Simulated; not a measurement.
Mn(dadMe)Br2 (C₄H₈Br₂MnN₂), relaxed as a sextet with UKS PBE-D4/def2-SVP, starting from the GFN2-xTB geometry. Force threshold 0.03 eV/Å.

Start:

```xyz
17

Mn   -0.641    1.456    0.274
N    -1.233   -0.595    0.024
C    -2.528   -1.218    0.070
C    -0.187   -1.339   -0.178
C     1.111   -0.759   -0.222
N     1.267    0.518   -0.039
C     2.594    1.069   -0.096
H    -2.985   -1.018    1.043
H    -2.469   -2.300   -0.090
H    -3.168   -0.770   -0.696
H    -0.284   -2.416   -0.316
H     1.967   -1.406   -0.413
H     3.350    0.299   -0.287
H     2.635    1.823   -0.886
H     2.815    1.569    0.851
Br   -0.991    2.245    2.359
Br   -1.254    2.841   -1.399
```

| step | energy (eV) | largest force component (eV/Å) | SCF passes |
| --- | --- | --- | --- |
| 1 | -178612.8752 | 1.116 | 25 |
| 2 | -178613.0879 | 0.472 | 30 |
| 3 | -178613.1183 | 0.259 | 27 |
| 4 | -178613.1242 | 0.140 | 26 |
| 5 | -178613.1265 | 0.044 | 28 |
| 6 | -178613.1319 | 0.244 | 28 |
| 7 | -178613.1413 | 0.247 | 27 |
| 8 | -178613.1526 | 0.202 | 26 |
| 9 | -178613.1623 | 0.197 | 26 |
| 10 | -178613.1703 | 0.121 | 27 |
| 11 | -178613.1735 | 0.063 | 26 |
| 12 | -178613.1739 | 0.014 | 25 |

Force components are those of the run's own axes.

End:

```csv
atom,x (Å),y (Å),z (Å)
Mn1,-0.613,1.391,0.264
N2,-1.189,-0.638,-0.034
C3,-2.520,-1.167,0.171
C4,-0.161,-1.433,-0.154
C5,1.157,-0.830,-0.274
N6,1.274,0.442,-0.004
C7,2.536,1.128,-0.179
H8,-2.914,-0.755,1.124
H9,-2.544,-2.278,0.201
H10,-3.191,-0.803,-0.635
H11,-0.269,-2.536,-0.166
H12,2.023,-1.445,-0.591
H13,3.345,0.459,-0.545
H14,2.381,1.961,-0.897
H15,2.844,1.589,0.783
Br16,-1.734,1.822,2.311
Br17,-0.424,3.093,-1.377
```

By distances, no bond broke or formed. The bond that changes most is Mn1–Br16, from 2.26 to 2.37 Å (atoms count from 1).

No frequencies were taken in this run, so the end may be a saddle point.

It took 80 s on 4 threads of Arm Neoverse V2 on a shared host.
